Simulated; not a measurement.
All-electron atom: O II in [He] 2s2 2p3. All-electron calculation, Dirac Kohn-Sham, PBE, spin-unpolarised, spherical densities, finite nucleus; open shells fill j = l - 1/2 first; Fermi nuclear charge, rms radius 2.6991 fm. Program: a radial shooting solver on a logarithmic mesh with Libxc functionals.

Normalised radial functions P(r) = r R(r) (large component), r in bohr:

```
   r/bohr * 1s1/2, o 2s1/2, + 2p3/2 (the largest magnitude, 2.01, reaches the edge; | marks zero, & curves that meet)
 0.006275                             +o *
 0.007726                             +o  *
 0.009513                             +o   *
  0.01162                             + o   *
  0.01431                             + o    *
  0.01761                             + o      *
  0.02169                             +  o       *
  0.02649                             +  o        *
  0.03261                             +   o          *
  0.04015                             +   o            *
  0.04943                             +    o             *
  0.06086                             |+   o                *
  0.07434                             |+    o                 *
  0.09153                             |+    o                   *
   0.1127                             | +   o                    *
   0.1387                             |  + o                     *
   0.1695                             |  + o                    *
   0.2086                             |  o +                  *
   0.2569                             |o    +             *
   0.3163                           o |      +        *
   0.3894                        o    |        +  *
   0.4756                     o       |       * +
   0.5856                  o          |   *      +
    0.721                o            | *         +
   0.8877                o            |*          +
    1.084                 o           *          +
    1.335                   o         *         +
    1.644                      o      *       +
    2.024                        o    *    +
    2.491                          o  *  +
    3.043                            o* +
    3.747                             &+
```

1s1/2: eigenvalue -533.52 eV, 0 radial nodes, <r> = 0.199 bohr, 90 % of the charge inside 0.357 bohr. 2s1/2: eigenvalue -39.655 eV, 1 radial node at r = 0.275 bohr, <r> = 1.08 bohr, 90 % of the charge inside 1.72 bohr. 2p3/2: eigenvalue -24.426 eV, 0 radial nodes, <r> = 1.11 bohr, 90 % of the charge inside 1.89 bohr.

The calculation behind this took 0.06 s on one thread (processor not recorded).
